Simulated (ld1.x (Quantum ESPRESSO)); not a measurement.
# Scattering properties, ultrasoft potential for lawrencium (Lr)

```
Element                 : Lr (Z = 103)
Generator               : ld1.x (Quantum ESPRESSO) 7.5
Type                    : ultrasoft
Functional              : PBE
Relativity              : scalar-relativistic
Frozen core             : [Rn] 5f14
Valence charge          : 3
Reference configuration : 6d1 7s2 7p0
Partial waves           : 7s (bound): rcut 2.65, rcutus 3.30 bohr; 7s channel at 3.45 Ry: rcut 2.65, rcutus 3.30 bohr; 7p (bound, empty): rcut 3.70, rcutus 4.65 bohr; 7p channel at 1.45 Ry: rcut 3.70, rcutus 4.65 bohr; 6d (bound): rcut 3.55, rcutus 4.00 bohr; 6d channel at 0.25 Ry: rcut 3.55, rcutus 4.00 bohr
Local potential         : all-electron potential smoothed inside 3.50 bohr (lloc = -2)
Core correction         : a·sin(br)/r model core inside 3.40 bohr
Augmentation charge     : PSQ, radius 2.60 bohr
```

The phase is arctan(r·u′/u) with u = r·R(r), unwrapped; energies in Ry, scanned from -2 to 5 Ry. A pole is an energy at which the radial function vanishes at the test radius. The pseudo phase is shifted by a multiple of π to meet the all-electron one at the reference energy, and phase errors are pseudo minus all-electron; the curves can meet again beyond the range given. Levels narrower than the energy grid can be missing from the lists of poles.

```
channel  radius (bohr)  reference energy (Ry)  poles, all-electron      poles, pseudo  unbroken range about the reference energy with phases within 0.05 rad  phase error 1 Ry above the reference energy (rad)
      s           5.06                  -0.38    -0.23, 1.71, 4.81  -0.23, 1.67, 4.34                                                              below 0.5                                             -0.147
      p           5.06                  -0.08           0.41, 2.65   0.40, 2.48, 3.85                                                              below 2.7                                             -0.002
      d           5.06                  -0.10     0.00, 1.46, 4.04   0.00, 1.47, 4.30                                                              below 2.3                                             +0.001
```

Phases in the s channel:

| E (Ry) | all-electron | pseudo |
| --- | --- | --- |
| -2.00 | 1.419 | 1.419 |
| -1.76 | 1.407 | 1.406 |
| -1.52 | 1.390 | 1.390 |
| -1.28 | 1.367 | 1.367 |
| -1.04 | 1.330 | 1.330 |
| -0.80 | 1.255 | 1.255 |
| -0.56 | 0.932 | 0.931 |
| -0.32 | -1.416 | -1.416 |
| -0.08 | -1.696 | -1.697 |
| 0.16 | -1.838 | -1.843 |
| 0.40 | -2.101 | -2.127 |
| 0.64 | -3.260 | -3.409 |
| 0.88 | -4.314 | -4.352 |
| 1.12 | -4.543 | -4.559 |
| 1.36 | -4.636 | -4.646 |
| 1.60 | -4.692 | -4.700 |
| 1.84 | -4.734 | -4.741 |
| 2.08 | -4.773 | -4.781 |
| 2.32 | -4.818 | -4.827 |
| 2.56 | -4.885 | -4.896 |
| 2.80 | -5.023 | -5.041 |
| 3.04 | -5.591 | -5.645 |
| 3.28 | -7.255 | -7.261 |
| 3.52 | -7.611 | -7.611 |
| 3.76 | -7.717 | -7.720 |
| 4.00 | -7.769 | -7.779 |
| 4.24 | -7.803 | -7.827 |
| 4.48 | -7.827 | -7.985 |
| 4.72 | -7.847 | -10.913 |
| 4.96 | -7.865 | -10.964 |

Time and hardware: the run behind this took 0.99 s (wall time) on one thread (processor not recorded).
